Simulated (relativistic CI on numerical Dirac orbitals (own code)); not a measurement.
**Sg59+: what numerical and physical settings do to a radial Dirac CI calculation**

Reference input:

```
atom Sg  Z=106  charge=59  electrons=47
nucleus A=269  rms_radius_fm=5.9666
hamiltonian dirac-coulomb  breit=on  qed=on  c_scale=1
orbitals kli  potential=per-configuration
slater_scale 1
correlation none
mixing on
grid step=0.0125 r_max=2.5
scf mixing=0.4 start=green max_iterations=150 tolerance=2e-08 node_fill=0.05
configurations
  [Kr] 4d10 4f
end
```

Computed lowest total energy -37990.66643 Ha, first excitation 278649.8 cm⁻¹, 10 SCF steps. Runs with settings changed; * marks those that are bad on purpose:

```csv
Changed,Outcome,Lowest level,ΔE (Ha),First excitation (cm⁻¹),SCF steps,Message
end of the grid at 7.5 bohr,converged,4f 2F°_5/2,1.46e-11,278649.8,10,
QED terms off,converged,4f 2F°_5/2,-46.1,277763.0,10,
"end of the grid at 1.75 bohr, SCF mixing 0.2, iteration limit 20",converged,4f 2F°_5/2,-1.11e-09,278649.8,11,
nuclear radius 6.5633 fm,converged,4f 2F°_5/2,10,278665.1,10,
charge 58 *,refused,,,,0,"configuration [Kr] 4d10 4f has 47 electrons, the ion has 48"
Slater scale 5 *,converged,4f 2F°_5/2,0,278649.8,10,
```
